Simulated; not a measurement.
Reactions of `[BH2][Al]([CH3])[O][AlH2]`.

Isolated molecules relaxed with PBE0-D4/def2-TZVP; ΔE leaves out vibrations. CBS: MP2 limit from def2 TZ/QZ plus the TZ coupled-cluster correction, frozen cores. This one scheme is used for every species, atoms too. DFT in def2-TZVPP. Open shells (•) are unrestricted, without spin–orbit coupling. Spin–orbit coupling would lower the free atoms: a little for Al, B, C, O. One conformer a species, not always the lowest.

```
                                                                               reaction  PBE-D4 (eV)  ωB97X-V (eV)  B2PLYP (eV)  CCSD(T)/CBS(def2) (eV)
             `[BH2][Al]([CH3])[O][AlH2]` + NH₃ → `[BH2][Al]([CH3])[NH2]` + `[OH][AlH2]`         0.65          0.70         0.72                    0.71
                    `[BH2][Al]([CH3])[O][AlH2]` + H₂ → `[BH2][AlH][CH3]` + `[OH][AlH2]`         1.42          1.47         1.52                    1.53
`[BH2][Al]([CH3])[O][AlH2]` + `C[SiH2]O` → `[BH2][Al]([CH3])[CH3]` + `O[SiH2][O][AlH2]`         0.38          0.38         0.39                    0.37
             `[BH2][Al]([CH3])[O][AlH2]` + CH₄ → `[BH2][Al]([CH3])[CH3]` + `[OH][AlH2]`         1.66          1.78         1.84                    1.79
                              `[BH2][Al]([CH3])[O][AlH2]` → 2 Al• + B• + C• + 7 H• + O•        42.15         42.33        41.78                   42.21
           `[BH2][Al]([CH3])[O][AlH2]` + `CC` → `[BH2][Al]([CH3])[CH2]C` + `[OH][AlH2]`         1.74          1.88         1.96                    1.88
```

Largest T1 diagnostic: 0.018, for Al•.

Wall-clock times of runs on species here (2 to 15 atoms): PBE-D4/def2-TZVPP single point (12 runs), 0.1 to 4.2 s each; wB97X-V/def2-TZVPP single point (12 runs), 0.15 to 11 s each; PBE0-D4/def2-TZVP relaxation (12 runs), 0.15 s to 3.2 min each; PBE0-D4/def2-TZVP vibrational analysis (11 runs), 0.15 s to 2.9 min each. They ran on 2 to 4 threads of various AMD EPYC, Arm Neoverse and Intel Xeon processors (where recorded). Some hosts were shared, and the program was a development build.
